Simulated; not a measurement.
Born–Oppenheimer molecular dynamics of CH3AgS (6 atoms, charge 0, multiplicity 1). It goes on from the last frame of an earlier run, with new velocities.

Level of theory: RKS LDA/def2-SVP.

```json
{"ensemble": "NVT, Nosé–Hoover chain", "time step": "0.25 fs", "steps asked": "150", "set temperature": "500 K", "thermostat": "time constant 20 fs, chain length 5", "masses": "H 3.016 u", "seed": "896927"}
```

Frames 0.5 fs apart, positions in Å, forces in eV/Å.

Velocities at 5 fs (Å/ps):

```
C 3.83 5.76 0.51
S -0.72 -2.90 -2.06
Ag 0.25 0.19 0.76
H -20.13 10.19 -0.05
H 1.20 -5.00 -11.54
H 2.58 -4.04 4.21
```

```xyz
6
Properties=species:S:1:pos:R:3:forces:R:3 time_fs=5 energy_less_start_eV=0.094 T=322
C -0.172 0.514 -0.561 0.97 -1.31 0.16
S 0.064 -1.328 -0.183 0.38 0.83 0.01
Ag 1.849 -1.273 1.324 -0.51 -0.04 -0.39
H -0.720 0.602 -1.532 0.54 0.00 0.09
H 0.849 1.002 -0.494 -0.96 -0.08 -0.48
H -0.827 0.876 0.221 -0.43 0.59 0.61
6
Properties=species:S:1:pos:R:3:forces:R:3 time_fs=5.5 energy_less_start_eV=0.100 T=310
C -0.170 0.517 -0.561 0.74 -1.39 0.01
S 0.064 -1.329 -0.184 0.39 0.87 0.00
Ag 1.849 -1.273 1.324 -0.52 -0.05 -0.40
H -0.730 0.607 -1.532 0.64 -0.02 0.23
H 0.849 0.999 -0.500 -0.86 -0.01 -0.46
H -0.826 0.874 0.223 -0.39 0.60 0.61
6
Properties=species:S:1:pos:R:3:forces:R:3 time_fs=6 energy_less_start_eV=0.107 T=298
C -0.167 0.520 -0.561 0.46 -1.47 -0.11
S 0.063 -1.331 -0.185 0.40 0.91 0.00
Ag 1.849 -1.273 1.325 -0.53 -0.05 -0.41
H -0.740 0.612 -1.532 0.75 -0.05 0.37
H 0.849 0.997 -0.506 -0.75 0.05 -0.44
H -0.825 0.873 0.226 -0.33 0.59 0.59
6
Properties=species:S:1:pos:R:3:forces:R:3 time_fs=6.5 energy_less_start_eV=0.114 T=286
C -0.165 0.522 -0.560 0.16 -1.53 -0.19
S 0.063 -1.332 -0.186 0.41 0.95 0.00
Ag 1.849 -1.272 1.325 -0.54 -0.05 -0.42
H -0.748 0.617 -1.531 0.84 -0.07 0.48
H 0.848 0.994 -0.513 -0.61 0.13 -0.41
H -0.824 0.872 0.229 -0.25 0.58 0.54
6
Properties=species:S:1:pos:R:3:forces:R:3 time_fs=7 energy_less_start_eV=0.120 T=275
C -0.163 0.524 -0.560 -0.16 -1.59 -0.24
S 0.063 -1.333 -0.187 0.42 0.98 -0.01
Ag 1.849 -1.272 1.325 -0.54 -0.05 -0.42
H -0.756 0.622 -1.530 0.92 -0.10 0.58
H 0.846 0.992 -0.520 -0.47 0.20 -0.39
H -0.824 0.872 0.233 -0.16 0.56 0.48
6
Properties=species:S:1:pos:R:3:forces:R:3 time_fs=7.5 energy_less_start_eV=0.127 T=263
C -0.161 0.525 -0.560 -0.49 -1.64 -0.25
S 0.063 -1.335 -0.188 0.43 1.01 -0.01
Ag 1.849 -1.272 1.325 -0.55 -0.05 -0.43
H -0.764 0.627 -1.529 0.99 -0.12 0.66
H 0.844 0.989 -0.527 -0.31 0.28 -0.37
H -0.824 0.872 0.237 -0.06 0.53 0.39
6
Properties=species:S:1:pos:R:3:forces:R:3 time_fs=8 energy_less_start_eV=0.133 T=252
C -0.158 0.527 -0.560 -0.82 -1.69 -0.23
S 0.062 -1.335 -0.189 0.44 1.03 -0.01
Ag 1.849 -1.272 1.326 -0.56 -0.05 -0.44
H -0.770 0.632 -1.527 1.04 -0.15 0.72
H 0.842 0.987 -0.535 -0.15 0.36 -0.34
H -0.824 0.872 0.241 0.04 0.49 0.30
6
Properties=species:S:1:pos:R:3:forces:R:3 time_fs=8.5 energy_less_start_eV=0.139 T=242
C -0.156 0.527 -0.560 -1.13 -1.72 -0.18
S 0.062 -1.337 -0.190 0.44 1.06 -0.02
Ag 1.849 -1.272 1.326 -0.56 -0.05 -0.44
H -0.776 0.636 -1.525 1.08 -0.17 0.76
H 0.840 0.986 -0.543 0.01 0.43 -0.32
H -0.823 0.873 0.246 0.15 0.45 0.20
6
Properties=species:S:1:pos:R:3:forces:R:3 time_fs=9 energy_less_start_eV=0.145 T=233
C -0.154 0.528 -0.560 -1.41 -1.74 -0.11
S 0.062 -1.337 -0.192 0.45 1.08 -0.02
Ag 1.849 -1.272 1.327 -0.57 -0.05 -0.45
H -0.781 0.641 -1.522 1.10 -0.19 0.78
H 0.837 0.984 -0.551 0.16 0.49 -0.30
H -0.823 0.875 0.251 0.26 0.41 0.10
6
Properties=species:S:1:pos:R:3:forces:R:3 time_fs=9.5 energy_less_start_eV=0.149 T=228
C -0.153 0.528 -0.560 -1.65 -1.75 -0.02
S 0.062 -1.338 -0.193 0.46 1.10 -0.02
Ag 1.849 -1.272 1.327 -0.57 -0.05 -0.45
H -0.785 0.646 -1.518 1.11 -0.22 0.78
H 0.835 0.983 -0.560 0.28 0.55 -0.28
H -0.823 0.876 0.256 0.37 0.37 -0.01
6
Properties=species:S:1:pos:R:3:forces:R:3 time_fs=10 energy_less_start_eV=0.150 T=226
C -0.152 0.528 -0.560 -1.83 -1.74 0.09
S 0.062 -1.339 -0.194 0.47 1.11 -0.02
Ag 1.849 -1.272 1.327 -0.58 -0.05 -0.46
H -0.788 0.650 -1.514 1.09 -0.24 0.75
H 0.833 0.983 -0.569 0.39 0.59 -0.26
H -0.822 0.878 0.261 0.46 0.33 -0.10
6
Properties=species:S:1:pos:R:3:forces:R:3 time_fs=10.5 energy_less_start_eV=0.150 T=229
C -0.151 0.528 -0.560 -1.96 -1.71 0.21
S 0.062 -1.340 -0.195 0.47 1.12 -0.02
Ag 1.849 -1.272 1.327 -0.58 -0.05 -0.46
H -0.791 0.654 -1.508 1.06 -0.26 0.71
H 0.832 0.983 -0.578 0.46 0.61 -0.24
H -0.820 0.880 0.266 0.55 0.29 -0.19
```

Of the whole run (38 fs, mean temperature of the second half 695 K): The conserved energy stayed within 0.019 meV per atom of its start (net change 0.011 meV per atom), so the integration is sound. The mean temperature of the second half is 39 % above the set value. A run of 0.037 ps of so small a system gives no equilibrium averages.

The run took 3.4 min on 1 thread of Arm Neoverse V1, on a shared host, peak memory 0.13 GiB.
